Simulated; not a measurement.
Consider the ligand exchange at a B–C bond: `BCB(N)[SiH3]` + CH₃OH → `COB(N)[SiH3]` + `BC`.

Gas-phase electronic energies from the program, PBE0-D4/def2-TZVP geometries. CCSD(T)/CBS adds triple-zeta CCSD(T) − MP2 to the extrapolated MP2 energy (def2 sets, frozen cores). This one scheme is used for every species. DFT in def2-TZVPP. B3LYP here is the variant with VWN-RPA as its local correlation; programs differ in this. Each species was taken in one conformer, which may not be the lowest.

```json
{"species": "`BCB(N)[SiH3]`", "B3LYP-D4 energy (Eh)": "-437.60772"}
{"species": "CH₃OH", "B3LYP-D4 energy (Eh)": "-115.78095"}
{"species": "`COB(N)[SiH3]`", "B3LYP-D4 energy (Eh)": "-487.44888"}
{"species": "`BC`", "B3LYP-D4 energy (Eh)": "-65.97963"}
```

Task: Work out ΔE.

Result: ΔE = (-487.44888) + (-65.97963) − (-437.60772) − (-115.78095) = -0.03984 Eh = -1.08 eV. CCSD(T)/CBS gives -1.01 eV.

Largest T1 diagnostic among the species: 0.013.

In def2-TZVPP, CCSD(T) changes the Hartree–Fock value by +0.21 eV (the triples alone add +0.02 eV) and MP2 changes it by +0.22 eV. The D4 term adds +0.03 eV with B3LYP and +0.02 eV with PBE0; it sums over pairs of atoms, weighted by their polarisabilities, and B3LYP, whose exchange is more repulsive, gets the larger term.

Wall-clock times of runs on species here (6 to 14 atoms): PBE0-D4/def2-TZVPP single point (4 runs), 1.2 to 2.4 s each; PBE0-D4/def2-TZVP vibrational analysis (3 runs), 29 s to 2.3 min each. They ran on 2 to 4 threads of Intel Xeon 6975P-C or Intel Xeon Platinum 8581C (where recorded). Some hosts were shared, and the program was a development build.
